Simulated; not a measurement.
Reactions of C$_{2}$H$_{5}$AlS, SMILES `C=[C]([AlH2])S`.

Computed with an electronic-structure code on PBE0-D4/def2-TZVP structures; ΔE is electronic, products minus reactants. CBS: MP2 limit from def2 TZ/QZ plus the TZ coupled-cluster correction, frozen cores. This one scheme is used for every species, atoms too. Double bonds are as drawn, so ΔE can hold a change between cis and trans. Open shells (•) are unrestricted, without spin–orbit coupling. Spin–orbit coupling would lower the free atoms: a little for Al, C, S. Bonds to Se are less sure, by a few kJ/mol each and by 10 to 20 or more in all where they break to atoms, as the def2 sets lack core-valence functions. Scalar relativity is left out up to krypton. One conformer a species, not always the lowest.

(1) Order these by ΔE at CCSD(T)/CBS, lowest first. (Best estimate.)
A. `C=[C]([AlH2])S` + tert-butanol → `CC(C)(C)[O][AlH2]` + `C=CS`
B. `C=[C]([AlH2])S` + NH₃ → `C=C(N)S` + `[AlH3]`
C. `C=[C]([AlH2])S` + H₂ → `C=[CH][AlH2]` + H₂S
D. `C=[C]([AlH2])S` → Al• + 2 C• + 5 H• + S•
E. `C=[C]([AlH2])S` + `F[SiH2]BC[SiH3]` → `[AlH2][SiH2]BC[SiH3]` + `C=C(F)S`
F. `C=[C]([AlH2])S` + `O[SiH2][AlH2]` → `[AlH2][O][SiH2][AlH2]` + `C=CS`
G. `C=[C]([AlH2])S` + `C/N=C/[SeH]` → `C/N=C\[Se][AlH2]` + `C=CS`
H. `C=[C]([AlH2])S` + H–F → `C=C(F)S` + `[AlH3]`

Largest T1 diagnostic: 0.018, for Al•.

## Answers

(1) F (-142.5 kJ/mol), A (-118.4 kJ/mol), G (-105.7 kJ/mol), C (-48.2 kJ/mol), B (+69.9 kJ/mol), H (+108.0 kJ/mol), E (+209.5 kJ/mol), D (+3046.7 kJ/mol).

Wall times of runs on species here (2 to 17 atoms): PBE0-D4/def2-TZVP relaxation (18 runs), 0.15 s to 2.8 min each on 2 to 4 threads, plus one NVIDIA H100 GPU for one of the runs; PBE0-D4/def2-TZVP vibrational analysis (12 runs), 0.15 s to 2.8 min each on 2 to 4 threads. They ran on various AMD EPYC, Arm Neoverse and Intel Xeon processors (where recorded). Some hosts and some GPUs were shared, so the times are rough. The program was a development build.
